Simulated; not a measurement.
Reactions of `CO[Si](N)(F)F`.

Program: an electronic-structure code. Geometries: PBE0-D4/def2-TZVP. ΔE: electronic, gas phase. CCSD(T)/CBS adds triple-zeta CCSD(T) − MP2 to the extrapolated MP2 energy (def2 sets, frozen cores). This one scheme is used for every species. Functionals use def2-TZVPP. Each species was taken in one conformer, which may not be the lowest.

```tsv
reaction	PBE-D4 (eV)	r2SCAN-D4 (eV)	PBE0-D4 (eV)	CCSD(T)/CBS(def2) (eV)
`CO[Si](N)(F)F` + `CC(C)OC(C)(C)C` → `CC(C)(C)OC(C)(C)C` + `N[Si](O)(F)F`	-0.42	-0.44	-0.43	-0.51
`CO[Si](N)(F)F` + `[OH][Al]([F])[O][SiH3]` → `CO[Si](O)(F)F` + `[NH2][Al]([F])[O][SiH3]`	0.00	-0.02	-0.01	-0.02
`CO[Si](N)(F)F` + `C=NC(C)(N)F` → `CO[Si](C)(N)F` + `C=NC(N)(F)F`	1.37	1.47	1.43	1.63
`CO[Si](N)(F)F` + `NCC[SiH2]N` → `N[SiH2]C[Si](N)(F)F` + `COCN`	0.71	0.83	0.80	0.94
`CO[Si](N)(F)F` + `[SiH3]C1=CC1Cl` → `CO[Si](N)(F)[SiH3]` + `FC1=CC1Cl`	2.57	2.89	2.76	3.09
```

Largest T1 diagnostic: 0.012, for `C=NC(N)(F)F`.

Wall times of runs on species here: PBE0-D4/def2-TZVP vibrational analysis (6 runs), 81 s to 2.9 min each. They ran on 2 to 4 threads of Arm Neoverse V1 or Arm Neoverse V2 (where recorded). Some shared hosts; development build.
